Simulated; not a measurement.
A set of 12 reactions (redistribution), with CCSD(T)/CBS values in kJ/mol:

| reaction | ΔE |
| --- | --- |
| `[F][In]([F])[F]` + `C[Se][GeH2][OH]` → `C[Se][In]([F])[F]` + `[OH][GeH2][F]` | -85.0 |
| `BN=CC` + `NB([SiH3])C[SiH3]` → `BCB(N)[SiH3]` + `C/C=N\[SiH3]` | 80.3 |
| `O[Si]1([SeH])CN1` + `CB(Cl)Cl` → `O[Si]1(Cl)CN1` + `CB(Cl)[SeH]` | -21.7 |
| `O[SiH2]C(F)[TeH]` + `O=[CH][SnH2][OH]` → `O[SiH2][SnH2][OH]` + `O=CC(F)[TeH]` | -34.4 |
| `OB(Br)Br` + `C[N](C)[Sn][Cl]` → `CN(C)B(O)Br` + `[Cl][Sn][Br]` | -141.6 |
| `[SiH3][GeH2][Cl]` + `O[SiH](O)N[SiH](O)Cl` → `Cl[SiH2][GeH2][Cl]` + `O[SiH2]N[SiH](O)O` | 29.1 |
| `N[SiH2]BF` + `ClC1=C[SiH2]1` → `FB[SiH2]Cl` + `NC1=C[SiH2]1` | -74.5 |
| `[F][SnH]([SiH3])[Cl]` + `F[CH]([GeH3])Br` → `F[CH]([SiH3])[GeH3]` + `[F][SnH]([Cl])[Br]` | -102.7 |
| `FCBCl` + `C[CH2][Mg][OH]` → `OB(Cl)CF` + `C[CH2][MgH]` | 5.8 |
| `[SiH3][O][Cd][O][SiH3]` + `[NH2][GeH2][F]` → `[NH2][Cd][O][SiH3]` + `[F][GeH2][O][SiH3]` | -1.8 |
| `CCB(N)O` + `C=C[Si](O)(Cl)O[SiH3]` → `CCB(O)O[SiH3]` + `C=C[Si](N)(O)Cl` | 33.2 |
| `O[Si]1([SeH])CN1` + `ClC[SiH2]Cl` → `ClC[SiH2][SeH]` + `O[Si]1(Cl)CN1` | -1.9 |

Calculated with an electronic-structure code (gas phase, PBE0-D4/def2-TZVP geometries, no zero-point term in ΔE). CBS: MP2 limit from def2 TZ/QZ plus the TZ coupled-cluster correction, frozen cores. DFT in def2-TZVPP. B3LYP here is the variant with VWN-RPA as its local correlation; programs differ in this. Elements past krypton have def2 core potentials. For Br, Cd, Ge, In, Mg, Se, Sn, Te outer-core shells are correlated without core-valence functions, which leaves a few kJ/mol of doubt a bond. Scalar relativity is left out up to krypton. Each species was taken in one conformer, which may not be the lowest.

Task: Give the mean, mean absolute and largest difference (level minus CCSD(T)/CBS, kJ/mol) for: PBE-D4, r2SCAN-D4, B3LYP-D4, ωB97X-V, ωB97M-V, B2PLYP, B3LYP, MP2/def2-TZVPP, SCS-MP2/def2-TZVPP, CCSD(T)/def2-TZVPP, MP2/def2-QZVPP, HF/CBS(def2), MP2/CBS(def2), CCSD/CBS(def2). (Best estimate.)

Result: the program gave:
| level | mean | mean absolute | largest |
| --- | --- | --- | --- |
| PBE-D4 | 0.8 | 7.5 | 17.9 |
| r2SCAN-D4 | -1.2 | 4.8 | -11.5 |
| B3LYP-D4 | -1.0 | 4.7 | -10.9 |
| ωB97X-V | -1.7 | 3.7 | -12.1 |
| ωB97M-V | -1.7 | 3.5 | -13.8 |
| B2PLYP | -0.7 | 2.9 | -4.9 |
| B3LYP | -1.5 | 5.4 | -13.0 |
| MP2/def2-TZVPP | 0.2 | 2.4 | 9.8 |
| SCS-MP2/def2-TZVPP | -0.1 | 2.4 | 5.3 |
| CCSD(T)/def2-TZVPP | 0.1 | 2.6 | -11.4 |
| MP2/def2-QZVPP | 0.1 | 2.0 | 6.4 |
| HF/CBS(def2) | -8.4 | 10.3 | -36.5 |
| MP2/CBS(def2) | 0.1 | 2.3 | 8.5 |
| CCSD/CBS(def2) | -1.3 | 1.9 | -7.4 |

The largest T1 diagnostic in the set is 0.018, for `[F][In]([F])[F]` (customary mark 0.02).

CCSD(T)/CBS is a level of theory with its own doubt, and the functionals carry their triple-zeta basis error, so these figures describe this set and don't rank the functionals.

Wall times of runs on species here (3 to 15 atoms): PBE-D4/def2-TZVPP single point (46 runs), 0.95 to 23 s each on 2 to 4 threads, plus one NVIDIA H100 GPU for 7 of the runs; wB97X-V/def2-TZVPP single point (46 runs), 3.1 to 54 s each on 2 to 4 threads, plus one NVIDIA H100 GPU for 7 of the runs; wB97M-V/def2-TZVPP single point (46 runs), 3.4 to 44 s each on 2 to 4 threads, plus one NVIDIA H100 GPU for 7 of the runs; PBE0-D4/def2-TZVP vibrational analysis (33 runs), 18 s to 4 min each on 2 to 4 threads, plus one NVIDIA H100 GPU for 2 of the runs. They ran on various AMD EPYC, Arm Neoverse and Intel Xeon processors (where recorded). Some hosts and some GPUs were shared, so the times are rough. The program was a development build.
